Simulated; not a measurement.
All-electron atom: Rn V in [Hg] 6p2 (the NIST ground configuration).

Calculated with a radial shooting solver on a logarithmic mesh with Libxc functionals: scalar-relativistic Kohn-Sham, PBE, spin-polarised, spherical densities, point nucleus; open shells are filled with parallel spins first (spin-orbit coupling, left out, can overturn this in heavy ions).

Energy parts (eV):
| part | energy |
|---|---|
| total | -640907.22 |
| kinetic | 735603.33 |
| electron-nucleus | -1605074.79 |
| Hartree | 239943.68 |
| exchange-correlation | -11379.43 |

Orbitals (lengths in bohr, moments of r in powers of bohr):
orbital  occ.  eigenvalue (eV)      <r^2>
1s up       1        -98697.28  0.0003147
1s down     1        -98697.22  0.0003147
2s up       1        -18008.15   0.004747
2s down     1        -18008.12   0.004747
2p up       3        -15269.53   0.004119
2p down     3        -15269.49   0.004119
3s up       1        -4449.699    0.03045
3s down     1        -4449.663    0.03045
3p up       3        -3675.682    0.03196
3p down     3        -3675.641    0.03196
3d up       5        -2936.033    0.02652
3d down     5        -2935.996    0.02652
4s up       1        -1094.278     0.1434
4s down     1        -1094.217     0.1434
4p up       3        -840.9629     0.1654
4p down     3        -840.8987     0.1654
4d up       5        -563.2480     0.1832
4d down     5        -563.1759     0.1831
4f up       7        -260.5749     0.1961
4f down     7        -260.4953     0.1961
5s up       1        -245.2957     0.6600
5s down     1        -245.1202     0.6599
5p up       3        -171.3348     0.8500
5p down     3        -171.1507     0.8482
5d up       5         -89.5560      1.301
5d down     5         -89.1612      1.285
6s up       1         -62.6781      3.393
6s down     1         -60.9580      3.361
6p up       2         -45.5752      4.837
6p down     0         -43.6380      4.866

The highest occupied level is 6p up at -45.575 eV. Spin moment in Bohr magnetons: 2. For comparison, the ionisation energy in NIST's Atomic Spectra Database is 53 eV (theoretical). In exact Kohn-Sham theory the highest level is minus the ionisation energy, but local and semilocal functionals leave it too shallow, through self-interaction and a potential that decays too fast; potentials with the right tail come closer. The density falls to 0.001 e/bohr^3 at r = 3.54 bohr. Summed over all electrons, <r^2> = 42.18 bohr^2, which gives a Langevin (diamagnetic) susceptibility term of -33.4 x 10^-6 cm^3/mol.

Time and hardware: the run behind this took 0.44 s of wall time on one thread (processor not recorded).
